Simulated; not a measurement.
Species: C7H7N, SMILES `N[C]c1ccccc1` (charge 0, multiplicity 1), formula C7H7N.

Question: How many basis functions does the program with frozen-core CCSD(T)/cc-pVTZ // PBE0-D4/def2-SVP use, how many core orbitals are frozen, and how many electrons are correlated?

Answer: 338 basis functions and 8 frozen orbitals, which leaves 40 correlated electrons. Core time for the CCSD(T) step is of the order of an hour (rough, on shared cores).
